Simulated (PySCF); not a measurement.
From one molecule to another.

First species: C2H10O2Si2.
SMILES: `C[SiH2]O[Si@H](C)O`

Second species: C2H8N2Si2.
SMILES: `N#CC[SiH2][SiH2]N`

Levels: CAM-B3LYP/def2-SVPD for dipole moment, HOMO energy, LUMO energy, HOMO–LUMO gap, static isotropic polarisability and electronic spatial extent ⟨r²⟩ about the centre of nuclear charge; TDDFT CAM-B3LYP/def2-SVPD for lowest singlet excitation; TDA CAM-B3LYP/def2-SVPD for lowest triplet excitation (Tamm–Dancoff); GFN2-xTB for rotational constant A and rotational constant C. Geometries: GFN2-xTB. Each species is one conformer at its optimised geometry, gas phase, non-relativistic unless stated. Electronic properties by PySCF.

Dipoles, sizes and rotational constants follow the conformer. The torsions of the flexible species, by atom-mapped SMILES:
- `[CH3:1][SiH2:2][O:3][Si@H:4]([CH3:5])[OH:6]`: C1–Si2–O3–Si4 168°, Si2–O3–Si4–C5 -14°, H–O6–Si4–O3 -42°
- `[N:1]#[C:2][CH2:3][SiH2:4][SiH2:5][NH2:6]`: C2–C3–Si4–Si5 -56°, C3–Si4–Si5–N6 3°, H–N6–Si5–Si4 49°, H–N6–Si5–Si4 -172°

```json
{"property": "dipole moment", "column X": "2.83 D", "column Y": "1.07 D"}
{"property": "HOMO energy", "column X": "-8.96 eV", "column Y": "-9.57 eV"}
{"property": "LUMO energy", "column X": "0.15 eV", "column Y": "0.93 eV"}
{"property": "HOMO–LUMO gap", "column X": "9.11 eV", "column Y": "10.50 eV"}
{"property": "lowest singlet excitation", "column X": "5.80 eV", "column Y": "7.64 eV"}
{"property": "lowest triplet excitation (Tamm–Dancoff)", "column X": "5.45 eV", "column Y": "7.40 eV"}
{"property": "static isotropic polarisability", "column X": "88.6 au", "column Y": "80.9 au"}
{"property": "electronic spatial extent ⟨r²⟩ about the centre of nuclear charge", "column X": "1019 bohr²", "column Y": "1240 bohr²"}
{"property": "rotational constant A", "column X": "2.860 GHz", "column Y": "4.311 GHz"}
{"property": "rotational constant C", "column X": "1.198 GHz", "column Y": "0.984 GHz"}
```

Question: Which column belongs to which species?

Answer: Column X is the second species and column Y the first. The first has 16 atoms and 66 electrons, the second 14 and 62.

Question: How does each property change from the first species to the second?

Answer: dipole moment +1.76 D; HOMO energy +0.61 eV; LUMO energy -0.78 eV; HOMO–LUMO gap -1.39 eV; lowest singlet excitation -1.84 eV; lowest triplet excitation (Tamm–Dancoff) -1.95 eV; static isotropic polarisability +7.7 au; electronic spatial extent ⟨r²⟩ about the centre of nuclear charge -221 bohr²; rotational constant A -1.451 GHz; rotational constant C +0.214 GHz.

On the first: No computed singlet falls in the visible range (750 to 380 nm, 1.65 to 3.26 eV); S1 lies 4.38 eV above its blue end. In wavenumbers S1 is 61600 cm⁻¹ (1 eV = 8065.54 cm⁻¹).

On the second: The polarisability is 13.13 Å³ as a volume (1 au = 0.148185 Å³), or 1.43 au for each of the 62 electrons. No computed singlet falls in the visible range (750 to 380 nm, 1.65 to 3.26 eV); S1 lies 2.54 eV above its blue end.

Run times: of two timed runs behind this (TDDFT CAM-B3LYP/def2-SVPD; inputs of 14 to 16 atoms), the shorter needed 28 s of wall time and the longer 57 s, on one thread of Arm Neoverse V1 (where recorded). Some hosts were shared with other jobs.
